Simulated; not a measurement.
Reactions of BH3O2 (`OBO`).

Program: an electronic-structure code. Geometries: PBE0-D4/def2-TZVP. ΔE: electronic, gas phase. CBS: MP2 limit from def2 TZ/QZ plus the TZ coupled-cluster correction, frozen cores. Small cases extrapolate CCSD(T) itself. Functionals use def2-TZVPP. For Ge outer-core shells are correlated without core-valence functions, which leaves a few kJ/mol of doubt a bond. Scalar relativity is left out up to krypton. Each species was taken in one conformer, which may not be the lowest. Close contacts that the SMILES don't draw, and that count in the energies: H···Al 1.95 Å in `CB[NH][AlH2]`.

| reaction | ωB97X-V (kJ/mol) | r2SCAN-D4 (kJ/mol) | CCSD(T)/CBS(def2) (kJ/mol) |
| --- | --- | --- | --- |
| `OBO` + `[NH2][GeH2][NH][SiH](N)F` → `[NH2][GeH2][B](O)O` + `N[SiH](N)F` | 49 | 45 | 50 |
| `OBO` + `C=CS` → `C=CSBO` + H₂O | 72 | 70 | 65 |
| `OBO` + NH₃ → `NBO` + H₂O | 23 | 24 | 21 |
| `OBO` + `CB[NH][AlH2]` → `OB[NH][AlH2]` + `CBO` | 5 | 12 | 7 |

Largest T1 diagnostic: 0.014, for `C=CSBO`.

Extrapolated directly: `OBO` + NH₃ → `NBO` + H₂O.

Wall times of runs on species here: PBE0-D4/def2-TZVP vibrational analysis (9 runs), 0.8 s to 2.8 min each. They ran on 2 to 4 threads of various AMD EPYC, Arm Neoverse and Intel Xeon processors (where recorded). Some shared hosts; development build.
